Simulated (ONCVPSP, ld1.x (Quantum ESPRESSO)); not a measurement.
# Hardness and transferability of assorted potentials

Generated with ld1.x 7.5 (TM, RRKJ, ultrasoft, PAW), atompaw 4.2 or ONCVPSP 4.0.1. The cutoff is in Ry: for ld1.x and atompaw files where the sum of valence levels is converged to 10 mRy in a Bessel basis, for ONCV files where the hardest occupied wave has 1 mHa per electron of residual kinetic energy. The error is the largest all-electron minus pseudo excitation energy over each file’s own four to seven test configurations (ionisations up to +4, promotions, holes and added fractions of an electron), all of which were solved. The labels leave out finer settings (local radius, basis sizes, second energies), which also bear on the numbers. Spin-polarised tests are not counted. The rows are a selection from randomly drawn settings: files with unsolved tests, undetermined cutoffs or missed reference levels are left out.

A true bound ghost makes a file unfit for plane-wave use even where its test errors are small: the radial tests pick states by their node count and pass the ghost by.

| element | potential | cutoff (Ry) | largest error (meV) | bound ghosts |
| --- | --- | --- | --- | --- |
| Cu | ultrasoft, PW91, scalar-relativistic, rc 2.05/3.35/1.35 (spd), local smoothed, core correction no, reference 3d10 4s0.5 4p0 | 60 | -1567 | s |
| Hf | TM, PBE, fully relativistic, rc 2.05/3.75/2.40 (spd), local s, core correction no, reference 5d2 6s0.5 6p0 | 25 | +240 | none |
| Lr | PAW, LDA (PZ), scalar-relativistic, rc 2.05/2.05/3.15/1.45 (spdf), local smoothed, core correction yes, reference 5f14 6s2 6p6 6d0 7s1 7p2 | 100 | +70 | none |

Question: Fill in the row for Al: PAW, PBE, non-relativistic, rc 1.15/0.95/0.90 (spd), local smoothed, core correction yes, reference 2s2 2p6 3s0 3p0.

Answer: cutoff 90 Ry, largest error +17 meV, bound ghosts: none.

Question: Fill in the row for Ac: TM, LDA (PZ), scalar-relativistic, rc 3.70/4.15/4.20/3.55 (spdf), local s, core correction no, reference 6d1 7s2 7p0.

Answer: cutoff 8 Ry, largest error +129 meV, bound ghosts: none.

Question: Fill in the row for W: ONCV, LDA (Perdew-Wang 92), scalar-relativistic, rc 1.80/1.75/2.25 (spd), local smoothed, core correction no, reference 5s2 5p6 5d4 6s2, qcut 7.5/8.3/7.3, projectors 2/2/2.

Answer: cutoff 49 Ry, largest error -14 meV, bound ghosts: none.

Time and hardware: 6 timed runs behind this needed 1.4 to 3.7 s of wall time each (median 2.8 s), on one thread (processor not recorded). Of these: ONCVPSP, 3.7 s.
